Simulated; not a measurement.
Kr3+, 33 electrons, occupied as [Ar] 3d10 4s2 4p3. All-electron calculation, scalar-relativistic Kohn-Sham, TASK exchange with Perdew-Wang LDA correlation, spin-polarised, spherical densities, finite nucleus; open shells are filled with parallel spins first; meta-GGA in the generalised Kohn-Sham scheme; Fermi nuclear charge, rms radius 4.1884 fm. Program: a radial shooting solver on a logarithmic mesh with Libxc functionals.

Unscreened Slater integrals over Kohn-Sham orbitals (eV). They are taken over the spin-up orbitals.

| integral | value |
|---|---|
| F0(4p,4p) | 14.900 |
| F2(4p,4p) | 7.9429 |
| F0(4p,4s) | 15.680 |
| G1(4p,4s) | 10.657 |
| F0(4p,3d) | 19.185 |
| F2(4p,3d) | 4.2898 |
| G1(4p,3d) | 1.4739 |
| G3(4p,3d) | 1.3722 |
| F0(4p,3p) | 19.231 |
| F2(4p,3p) | 4.1690 |
| G0(4p,3p) | 1.0794 |
| G2(4p,3p) | 1.2548 |
| F0(4s,4s) | 16.633 |
| F0(4s,3d) | 21.117 |
| G2(4s,3d) | 1.8580 |
| F0(4s,3p) | 21.177 |
| G1(4s,3p) | 1.5434 |
| F0(3d,3d) | 44.984 |
| F2(3d,3d) | 21.643 |
| F4(3d,3d) | 13.640 |
| F0(3d,3p) | 44.972 |
| F2(3d,3p) | 21.619 |
| G1(3d,3p) | 25.992 |
| G3(3d,3p) | 16.188 |
| F0(3p,3p) | 45.433 |
| F2(3p,3p) | 22.778 |

Derived for the open shells (J is the average intra-shell exchange parameter used in DFT+U). 4p: J = F2/5 = 1.589 eV.

The calculation behind this took 0.29 s of wall time on one thread (processor not recorded).
